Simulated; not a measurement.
A set of 12 reactions (redistribution), with CCSD(T)/CBS values in kJ/mol:

| reaction | ΔE |
| --- | --- |
| `CO[SiH2]S[SiH2]F` + `[SiH3][SiH3]` → `CO[SiH2][SiH3]` + `F[SiH2]S[SiH3]` | 17.6 |
| `[CH3][Mg][Br]` + `C[NH][Al]([F])[Cl]` → `[F][Mg][Br]` + `C[NH][Al]([CH3])[Cl]` | -5.7 |
| `B[SiH2]CS[SiH3]` + `F[SiH2]O[SiH2]Cl` → `B[SiH2]O[SiH2]F` + `[SiH3]SC[SiH2]Cl` | 11.0 |
| `C[Te][SiH2]O` + `[CH3][SbH][SiH3]` → `C[Te][SiH2][SiH3]` + `[CH3][SbH][OH]` | 103.7 |
| `BC[SiH](C)Cl` + `CC[O][Ge]([F])([O]CC)[O]CC` → `BC[SiH](F)Cl` + `CC[O][Ge]([CH3])([O]CC)[O]CC` | -72.7 |
| `BC[SiH](C)Cl` + `N[SiH2][SiH2][SiH3]` → `B[SiH2][SiH2][SiH3]` + `C[SiH](Cl)CN` | 164.5 |
| `FB1NCO1` + `[F][Hf]([F])([F])[Cl]` → `ClB1NCO1` + `[F][Hf]([F])([F])[F]` | 34.3 |
| `B[SiH](F)I` + `C[SiH](Cl)Br` → `B[SiH](F)Br` + `C[SiH](Cl)I` | 11.8 |
| `F[SiH2]O[SiH3]` + `CC[Si](N)(O)Br` → `CC[SiH2]O[SiH3]` + `N[Si](O)(F)Br` | 10.0 |
| `[SiH3][GaH][Cl]` + `C[NH][GeH2][F]` → `[F][GaH][Cl]` + `C[NH][GeH2][SiH3]` | 0.0 |
| `C[O][GeH]([F])[Cl]` + `N#[C][AlH][Cl]` → `N#[C][GeH]([F])[Cl]` + `C[O][AlH][Cl]` | -38.5 |
| `[CH3][AlH][Se]C` + `O=[C](S)[GaH2]` → `[CH3][AlH][C](=O)S` + `C[Se][GaH2]` | -2.9 |

Computed with an electronic-structure code on PBE0-D4/def2-TZVP structures; ΔE is electronic, products minus reactants. CCSD(T)/CBS is the MP2 limit (def2-TZVPP, def2-QZVPP) plus CCSD(T) − MP2 in def2-TZVPP, frozen cores. This one scheme is used for every species. Functionals use def2-TZVPP. B3LYP here is the variant with VWN-RPA as its local correlation; programs differ in this. Elements past krypton have def2 core potentials. For Br, Ga, Ge, Hf, I, Mg, Sb, Se, Te outer-core shells are correlated without core-valence functions, which leaves a few kJ/mol of doubt a bond. Scalar relativity is left out up to krypton. One conformer a species, not always the lowest. Close contacts that the SMILES don't draw, and that count in the energies: I···B 2.62 Å in `B[SiH](F)I`; Br···B 2.66 Å in `B[SiH](F)Br`.

Question: Give the mean, mean absolute and largest difference (level minus CCSD(T)/CBS, kJ/mol) for: PBE-D4, r2SCAN-D4, PBE0-D4, B3LYP-D4, ωB97M-V, B2PLYP, PBE, PBE0, B3LYP, HF/def2-TZVPP, MP2/def2-TZVPP, CCSD/def2-TZVPP, CCSD(T)/def2-TZVPP, MP2/CBS(def2). (Best estimate.)

Answer: the program gave:
```csv
level,mean,mean absolute,largest
PBE-D4,-3.3,5.7,-15.9
r2SCAN-D4,-0.7,2.6,6.9
PBE0-D4,-1.4,3.2,-9.5
B3LYP-D4,-1.6,2.4,-4.2
ωB97M-V,0.3,1.9,4.7
B2PLYP,0.2,1.9,6.2
PBE,-2.6,5.8,-15.2
PBE0,-0.7,3.3,10.9
B3LYP,-0.5,2.8,8.8
HF/def2-TZVPP,3.7,7.7,19.3
MP2/def2-TZVPP,1.5,3.5,10.7
CCSD/def2-TZVPP,0.5,2.2,4.8
CCSD(T)/def2-TZVPP,0.2,1.6,-3.4
MP2/CBS(def2),1.3,3.2,12.3
```

The largest T1 diagnostic in the set is 0.017, for `O=[C](S)[GaH2]` (customary mark 0.02).

CCSD(T)/CBS is a level of theory with its own doubt, and the functionals carry their triple-zeta basis error, so these figures describe this set and don't rank the functionals.

Wall-clock times of runs on species here (3 to 29 atoms): PBE-D4/def2-TZVPP single point (47 runs), 1 to 7 s each on 2 to 11 threads, plus one NVIDIA H100 GPU for 5 of the runs; B3LYP-D4/def2-TZVPP single point (47 runs), 1.6 to 18 s each on 2 to 11 threads, plus one NVIDIA H100 GPU for 5 of the runs; B97M-V/def2-TZVPP single point (35 runs), 3.1 to 15 s each on 2 to 11 threads, plus one NVIDIA H100 GPU for 2 of the runs; wB97M-V/def2-TZVPP single point (47 runs), 3 to 22 s each on 2 to 11 threads, plus one NVIDIA H100 GPU for 5 of the runs; PBE0-D4/def2-TZVP relaxation (46 runs), 6 s to 2.4 min each on 2 to 11 threads, plus one NVIDIA H100 GPU for 5 of the runs; PBE0-D4/def2-TZVP vibrational analysis (33 runs), 20 s to 8.5 min each on 2 to 4 threads. They ran on various AMD EPYC, Arm Neoverse and Intel Xeon processors (where recorded). Some hosts and some GPUs were shared, so the times are rough. The program was a development build.
